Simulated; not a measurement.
A set of 12 reactions (redistribution), with CCSD(T)/CBS values in kJ/mol:

```json
{"reaction": "`FCB1N[SiH2]1` + `Cl[SiH2][SnH3]` → `ClB1N[SiH2]1` + `FC[SiH2][SnH3]`", "ΔE": "25.5"}
{"reaction": "`NB(N)F` + `[O]=[W]([OH])([F])([Cl])[Cl]` → `NB(N)O` + `[O]=[W]([F])([F])([Cl])[Cl]`", "ΔE": "11.1"}
{"reaction": "`C[Si](N)(O)F` + `F[CH2][AlH2]` → `C[SiH](N)O` + `F[CH2][AlH][F]`", "ΔE": "-22.5"}
{"reaction": "`CN1[SiH2][SiH2]1` + `O/C=C/BF` → `CN1[SiH2][SiH]1F` + `B/C=C/O`", "ΔE": "-5.3"}
{"reaction": "`O[SiH](Cl)CCl` + `[NH2][Nb](=[O])([OH])[OH]` → `N[SiH](O)CCl` + `[O]=[Nb]([OH])([OH])[Cl]`", "ΔE": "-60.5"}
{"reaction": "`C[Si](C)(C)[O][Cu]` + `[Li][Br]` → `[Cu][Br]` + `[Li][O][Si](C)(C)C`", "ΔE": "-49.1"}
{"reaction": "`NP(O)S` + `[GeH2]` → `OPS` + `[NH2][GeH]`", "ΔE": "-73.6"}
{"reaction": "`O[SiH2][O][AlH2]` + `O=C(O[SiH3])[SiH2]F` → `O=[C]([AlH2])O[SiH3]` + `O[SiH2]O[SiH2]F`", "ΔE": "26.6"}
{"reaction": "`[SH][GeH]([Cl])[Cl]` + `O[SiH](F)[SiH2]Br` → `[Cl][GeH]([Cl])[Br]` + `O[SiH](F)[SiH2]S`", "ΔE": "7.0"}
{"reaction": "`OBBS` + `[AlH2][CH2]Cl` → `SBCl` + `OB[CH2][AlH2]`", "ΔE": "-209.6"}
{"reaction": "`NP(O)S` + `[SiH3][Al]([Cl])[Cl]` → `OP([SiH3])S` + `[NH2][Al]([Cl])[Cl]`", "ΔE": "-78.4"}
{"reaction": "`CC[SiH2][SnH3]` + `O[Si]1(O[SiH3])CO1` → `O[Si]1([SnH3])CO1` + `CC[SiH2]O[SiH3]`", "ΔE": "26.2"}
```

Calculated with an electronic-structure code (gas phase, PBE0-D4/def2-TZVP geometries, no zero-point term in ΔE). CCSD(T)/CBS adds triple-zeta CCSD(T) − MP2 to the extrapolated MP2 energy (def2 sets, frozen cores). This one scheme is used for every species. Double bonds are as drawn, so ΔE can hold a change between cis and trans. DFT in def2-TZVPP. B3LYP here is the variant with VWN-RPA as its local correlation; programs differ in this. Elements past krypton have def2 core potentials. For Br, Ge, Li, Nb, Sn, W outer-core shells are correlated without core-valence functions, which leaves a few kJ/mol of doubt a bond. Scalar relativity is left out up to krypton. Each species was taken in one conformer, which may not be the lowest.

Task: Give the mean, mean absolute and largest difference (level minus CCSD(T)/CBS, kJ/mol) for: PBE0-D4, ωB97X-V, ωB97M-V, PBE, PBE0, B3LYP, HF/def2-TZVPP, MP2/def2-TZVPP, CCSD(T)/def2-TZVPP, HF/def2-QZVPP, MP2/def2-QZVPP, SCS-MP2/def2-QZVPP, HF/CBS(def2), CCSD/CBS(def2). (An estimate is asked.)

Result: the program gave:
```
             level  mean  mean absolute  largest
           PBE0-D4   1.0            3.0      7.5
           ωB97X-V   1.5            3.2      6.1
           ωB97M-V   0.5            2.5      8.2
               PBE   0.0            5.5      9.3
              PBE0   0.7            3.0      8.1
             B3LYP  -0.3            3.2     -5.2
     HF/def2-TZVPP   2.7            6.2     13.5
    MP2/def2-TZVPP  -2.3            4.4    -15.0
CCSD(T)/def2-TZVPP   0.0            2.1      4.3
     HF/def2-QZVPP   2.4            6.1     13.7
    MP2/def2-QZVPP  -2.4            3.7    -13.1
SCS-MP2/def2-QZVPP  -1.3            2.2      4.7
      HF/CBS(def2)   2.3            6.1     13.7
    CCSD/CBS(def2)   0.8            1.4     -3.4
```

The largest T1 diagnostic in the set is 0.025, for `C[Si](C)(C)[O][Cu]` (customary mark 0.02).

CCSD(T)/CBS is a level of theory with its own doubt, and the functionals carry their triple-zeta basis error, so these figures describe this set and don't rank the functionals.

Wall-clock times of runs on species here (2 to 15 atoms): PBE0-D4/def2-TZVPP single point (47 runs), 0.4 to 22 s each on 2 to 4 threads, plus one NVIDIA H100 GPU for 5 of the runs; B97M-V/def2-TZVPP single point (36 runs), 1.1 to 24 s each on 2 to 4 threads, plus one NVIDIA H100 GPU for 2 of the runs; wB97M-V/def2-TZVPP single point (47 runs), 1.4 to 29 s each on 2 to 4 threads, plus one NVIDIA H100 GPU for 5 of the runs; MP2/def2-QZVPP single point (39 runs), 3.3 to 35 s each on 2 to 4 threads, plus one NVIDIA H100 GPU for 5 of the runs; PBE0-D4/def2-TZVP relaxation (47 runs), 2 s to 3.2 min each on 2 to 4 threads, plus one NVIDIA H100 GPU for 6 of the runs; PBE0-D4/def2-TZVP vibrational analysis (35 runs), 3 s to 3.7 min each on 2 to 4 threads, plus one NVIDIA H100 GPU for 3 of the runs. They ran on various AMD EPYC, Arm Neoverse and Intel Xeon processors (where recorded). Some hosts and some GPUs were shared with other jobs. The program was a development build.
